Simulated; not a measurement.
`OC[BH][AlH2]` → Al• + B• + C• + 6 H• + O•  (atomization)

Isolated molecules relaxed with PBE0-D4/def2-TZVP; ΔE leaves out vibrations. CBS: MP2 limit from def2 TZ/QZ plus the TZ coupled-cluster correction, frozen cores. This one scheme is used for every species, atoms too. DFT in def2-TZVPP. No spin–orbit coupling; open shells (•) take unrestricted orbitals. Spin–orbit coupling would lower the free atoms: a little for Al, B, C, O. One conformer a species, not always the lowest.

| species | CAM-B3LYP-D4 energy (Eh) |
| --- | --- |
| `OC[BH][AlH2]` | -384.15636 |
| Al• | -242.36801 |
| B• | -24.64068 |
| C• | -37.83702 |
| H• | -0.49881 |
| O• | -75.07325 |

Q: Work out ΔE.

A: ΔE = 6 × (-0.49881) + (-242.36801) + (-24.64068) + (-37.83702) + (-75.07325) − (-384.15636) = 1.24454 Eh = +3267.5 kJ/mol. CCSD(T)/CBS gives +3242.7 kJ/mol.

Q: What do rigid-rotor, harmonic-oscillator terms from PBE0-D4/def2-TZVP frequencies (298.15 K, 1 bar) make of the CCSD(T)/CBS value? (Estimate.)

A: Computed: ΔZPE = -172.8 kJ/mol, ΔH = +3110.7 kJ/mol, ΔS = 988 J/(mol·K), ΔG = +2816.3 kJ/mol. Open shells count their whole term as degenerate.

Largest T1 diagnostic among the species: 0.018.

From BLYP to BHLYP (50 % exact exchange), in def2-TZVPP and without D4, ΔE moves by −51.9 kJ/mol: exact exchange takes away binding that semilocal exchange gives to molecules. In def2-TZVPP, CCSD(T) changes the Hartree–Fock value by +762.0 kJ/mol (the triples alone add +38.6 kJ/mol) and MP2 changes it by +795.6 kJ/mol; breaking electron pairs costs correlation energy, which Hartree–Fock lacks.

For atomizations the MP2-based limit and the directly extrapolated one differ by several kJ/mol either way, and by 10 to 25 for some Ge, Se and Sn compounds, so smaller differences from it don't rank the levels.

Wall times of runs on species here (10 atoms): PBE0-D4/def2-TZVPP single point, 3.3 s; CAM-B3LYP-D4/def2-TZVPP single point, 3.8 s; B3LYP-D4/def2-TZVPP single point, 5.5 s; CCSD(T)/def2-TZVPP single point, 90 s; PBE0-D4/def2-TZVP relaxation, 1.7 min; PBE0-D4/def2-TZVP vibrational analysis, 2.5 min. They ran on 2 threads of Arm Neoverse V2. The hosts were shared with other jobs. The program was a development build.
